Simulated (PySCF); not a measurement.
C2H4Al2N2S2: core ionisation energies

(H2Al-mu-NCS)2, C2H4Al2N2S2.
Geometry (PBE0-D3(BJ)/def2-SVP, Å), atoms numbered from 1 in this order:
```
atom  x, y, z in Å
Al1    1.3447    0.3053   -0.5212
H2     1.4336    0.8446   -2.0066
H3     2.5751    0.0740    0.4487
N4     0.1285   -1.2556   -0.4400
C5     0.2195   -2.3936   -0.8688
S6     0.3343   -3.8477   -1.4164
Al7   -1.3125   -0.3291    0.5560
H8    -1.3703   -0.8628    2.0452
H9    -2.5623   -0.1066   -0.3899
N10   -0.1069    1.2403    0.4527
C11   -0.2156    2.3897    0.8450
S12   -0.3529    3.8587    1.3462
```

Level of theory: delta-SCF UKS SCAN, pcX-2 on the ionised atom, pcseg-1 elsewhere, spin-free X2C in PySCF. Each binding energy is the total energy of the core-ionised species, with the hole localised on one atom, minus that of the ground state; both are solved self-consistently, so orbital relaxation is included.

Q: Give the core binding energies atom by atom.

A: 
```csv
atom(s),bonded to,level,binding energy (eV),count
S6/S12,C,S 1s,2477.98,2
Al1/Al7,2 N and 2 H,Al 1s,1567.09,2
N4/N10,C and 2 Al,N 1s,405.62,2
C5/C11,N and S,C 1s,293.78,2
```

Q: Which photon energy gives electrons from Al 1s of Al1/Al7 a kinetic energy of 50 eV, and what is their de Broglie wavelength?

A: hν = 1567.09 + 50 = 1617.09 eV, recoil neglected; λ = 12.264 Å/√(E/eV) = 1.73 Å.

Atoms equivalent by their bonding share one computed value, that of the first of them. Not every level is listed. Isolated species at its PBE0-D3(BJ)/def2-SVP geometry (one conformer only).

Time and hardware: the PySCF run behind this (12 atoms in its input) took 48 s on one thread of Arm Neoverse V2, with a peak memory of 0.68 GiB. The host was shared, so the time is rough.
